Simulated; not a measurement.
Ideal-gas functions of AlFH$_{4}$SSi, SMILES `[F][AlH][S][SiH3]` at 800 K and 1 bar, from a frequency run at PBE0-D4/def2-TZVP.

Molar mass 110.16 g/mol, point group Cs (symmetry number 1), electronic degeneracy 1, moments of inertia 50.265, 330.915, 375.271 u Å². Harmonic wavenumbers (cm⁻¹, unscaled): 47, 61, 131, 195, 463, 486, 519, 630, 641, 664, 850, 928, 936, 952, 1991, 2227, 2242, 2245.

Use S(trans) = R[1.5 ln M + 2.5 ln T − 1.1517]; rotational temperatures θ = 24.2544 K / I; S(rot) = R[ln(√π/σ · √(T³/θAθBθC)) + 1.5]; for each mode x = 1.438777 ν̃/T, S = R[x/(eˣ − 1) − ln(1 − e⁻ˣ)] and H = RT x/(eˣ − 1); 1 cm⁻¹ = 0.0119627 kJ/mol; R = 8.31446 J/(mol·K).

**Question.** By hand: the entropy, in J/(mol·K).

**Answer.** Translation 188.0. Rotation: θ = 0.4825, 0.0733, 0.0646 K, giving 125.9. Vibration, mode by mode: 28.86, 26.69, 20.35, 17.07, 10.07, 9.69, 9.18, 7.71, 7.58, 7.32, 5.55, 4.96, 4.90, 4.79, 1.09, 0.77, 0.75, 0.75, in all 168.1. Electronic 0.0. Sum 482.0 J/(mol·K).

**Question.** By hand: H − E and G − E in kJ/mol, counted from the electronic energy.

**Answer.** Zero-point energy ½ × 16208 × 0.0119627 = 96.9; thermal vibration 59.7; translation, rotation and pV give 4 RT = 26.6. H − E = 183.2 kJ/mol, and G − E = 183.2 − 800 × 482.0/1000 = -202.4 kJ/mol.

Vibration gives 35 % of the entropy, 75.9 J/(mol·K) of it from the modes under 150 cm⁻¹: soft modes count most, and the harmonic formula is weakest for them. The sum counts one conformer and one mirror image; others add a mixing term.

Wall-clock times of runs on this molecule (8 atoms): PBE0-D4/def2-TZVP relaxation, 99 s; PBE0-D4/def2-TZVP vibrational analysis, 2.4 min. They ran on 2 threads of Arm Neoverse V1. The hosts were shared, so the times are rough. The program was a development build.
